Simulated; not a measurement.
Reactions of CH6BFGeSi, SMILES `[F][Ge]1([SiH3])[BH][CH2]1`.

Program: an electronic-structure code. Geometries: PBE0-D4/def2-TZVP. ΔE: electronic, gas phase. CCSD(T)/CBS is the MP2 limit (def2-TZVPP, def2-QZVPP) plus CCSD(T) − MP2 in def2-TZVPP, frozen cores. This one scheme is used for every species, atoms too. DFT in def2-TZVPP. No spin–orbit coupling; open shells (•) take unrestricted orbitals. Spin–orbit coupling would lower the free atoms: a little for B, C, F, Si; clearly for Ge. Elements past krypton have def2 core potentials. For Ga, Ge, Mg, Sn outer-core shells are correlated without core-valence functions, so the limit isn't a true one: a few kJ/mol of doubt a bond, and 10 to 20 or more in all where bonds break to atoms. Scalar relativity is left out up to krypton. Each species was taken in one conformer, which may not be the lowest.

```
                                                                                                             reaction  ωB97M-V (eV)  r2SCAN-D4 (eV)  CCSD/CBS(def2) (eV)  PBE0-D4 (eV)
                          `[F][Ge]1([SiH3])[BH][CH2]1` + `[OH][Sn][OH]` → `[OH][Sn][O][SiH3]` + `[F][GeH]1[BH][CH2]1`         -0.85           -0.76                -0.87         -0.69
                                                      `[F][Ge]1([SiH3])[BH][CH2]1` → `[F][GeH]1[BH][CH2]1` + `[SiH2]`          2.63            2.95                 2.65          2.88
                                                     `[F][Ge]1([SiH3])[BH][CH2]1` + H₂ → `[F][GeH]1[BH][CH2]1` + SiH₄          0.01            0.10                 0.00          0.10
                                                       `[F][Ge]1([SiH3])[BH][CH2]1` → B• + C• + F• + Ge• + 6 H• + Si•         37.89           38.27                37.30         37.91
                                     `[F][Ge]1([SiH3])[BH][CH2]1` + `CB(C)N` → `CB(C)N[SiH3]` + `[F][GeH]1[BH][CH2]1`         -0.16           -0.08                -0.16         -0.03
                       `[F][Ge]1([SiH3])[BH][CH2]1` + `B[Si](O)(F)Cl` → `B[Si](F)(Cl)O[SiH3]` + `[F][GeH]1[BH][CH2]1`         -0.81           -0.73                -0.85         -0.65
`[F][Ge]1([SiH3])[BH][CH2]1` + `[OH][Mg][N]([SiH3])[SiH3]` → `[SiH3][O][Mg][N]([SiH3])[SiH3]` + `[F][GeH]1[BH][CH2]1`         -0.99           -0.94                -1.06         -0.84
              `[F][Ge]1([SiH3])[BH][CH2]1` + `[OH][Al]([Cl])[Cl]` → `[SiH3][O][Al]([Cl])[Cl]` + `[F][GeH]1[BH][CH2]1`         -0.86           -0.78                -0.89         -0.70
                      `[F][Ge]1([SiH3])[BH][CH2]1` + `[Cl][GaH][Cl]` → `[SiH3][Ga]([Cl])[Cl]` + `[F][GeH]1[BH][CH2]1`         -0.04           -0.03                -0.05         -0.05
```

Question: Give the CCSD(T)/CBS values in the same order. (Estimate.)

Answer: The calculation gave: -0.83, 2.72, 0.06, 37.94, -0.14, -0.80, -1.02, -0.84, -0.04 eV.

Largest T1 diagnostic: 0.018, for `[OH][Sn][OH]`.

Wall times of runs on species here (2 to 15 atoms): PBE0-D4/def2-TZVPP single point (17 runs), 0.05 to 5.5 s each on 2 to 4 threads, plus one NVIDIA H100 GPU for one of the runs; CCSD(T)/def2-QZVPP single point (4 runs), 0.15 to 13 s each on 2 threads, plus one NVIDIA H100 GPU for one of the runs; MP2/def2-QZVPP single point (13 runs), 4.7 to 42 s each on 2 to 4 threads, plus one NVIDIA H100 GPU for one of the runs; PBE0-D4/def2-TZVP vibrational analysis (16 runs), 0.15 s to 4.8 min each on 2 to 4 threads, plus one NVIDIA H100 GPU for 3 of the runs. They ran on various AMD EPYC, Arm Neoverse and Intel Xeon processors (where recorded). Some hosts and some GPUs were shared with other jobs. The program was a development build.
